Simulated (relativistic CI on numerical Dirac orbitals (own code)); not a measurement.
**Rg⁸³⁺: sensitivity of the levels to the model**

Base calculation: Dirac-Coulomb-Breit CI, orbitals from a KLI potential per configuration, QED by a radiative potential, unscaled Slater integrals.

Configurations in the expansion (outside the closed core [Ne] 3s2): 3p⁶3d¹⁰, 3p⁶3d⁹4s, 3p⁶3d⁹4p, 3p⁶3d⁹4d, 3p⁵3d¹⁰4s, 3p⁶3d⁹4f, 3p⁶3d⁸4s², 3p⁵3d¹⁰4p, 3p⁶3d⁸4s4p, 3p⁶3d⁸4s4d, 3p⁶3d⁹5s, 3p⁶3d⁸4p², 3p⁵3d¹⁰4d, 3p⁵3d⁹4s², 3p⁶3d⁹5p, 3p⁵3d¹⁰4f. Levels of other configurations are missing.

Variants: (1) valence Slater integrals scaled by 0.9. Shifts of the energy above 3p⁶3d¹⁰ ¹S0, in eV, for the lowest level and the first level of each name with at least 55 % of one term (blank where a level changes its place among those of its configuration and J or its character, or is not in the variant):

```csv
Level,Base,Δ(1)
3p⁶3d¹⁰ ¹S0,0.00,0.00
3p⁶3d⁹4s ³D3,3889.52,+0.21
3p⁶3d⁹4s ¹D2,3893.46,-0.14
3p⁶3d⁹4s ³D1,4345.67,+0.17
3p⁶3d⁹4s ³D2,4347.63,-0.09
3p⁶3d⁹4p ³F°2,4546.27,+0.42
3p⁵3d¹⁰4s ³P°2,5009.00,+1.68
3p⁶3d⁹4p ³F°4,5031.81,+0.32
3p⁶3d⁹4p ³D°3,5041.20,-0.58
3p⁶3d⁹4d ¹P1,5473.57,+0.95
3p⁶3d⁹4d ³G5,5476.06,+0.59
3p⁶3d⁹4p ³P°0,5483.52,+0.84
3p⁶3d⁹4d ³D3,5484.01,-0.07
3p⁶3d⁹4d ³F4,5487.22,-0.43
3p⁶3d⁹4d ³P0,5538.18,-4.06
3p⁶3d⁹4f ³P°0,5739.81,+2.12
3p⁶3d⁹4f ³P°1,5746.93,+1.38
3p⁶3d⁹4d ³G3,5761.96,+0.47
3p⁶3d⁹4d ³D1,5762.34,+0.50
3p⁶3d⁹4d ³F2,5773.31,-0.57
3p⁶3d⁹4f ³H°6,5803.85,+0.93
3p⁶3d⁹4f ³F°4,5815.47,-0.08
```

At this charge energies of transitions that change n are usually good to better than 1 %, and those within a shell (Δn = 0) to a few per cent.

Ionisation energy from the two ground configurations alone: base 11994.6 eV.

LS names give the leading component of a level, which can be under half, so a name can repeat, a term be missing and a line seem to break the LS rules.

Of two timed runs behind this, the shorter took 0.75 s of wall time and the longer 0.89 s, on one thread (processor not recorded).
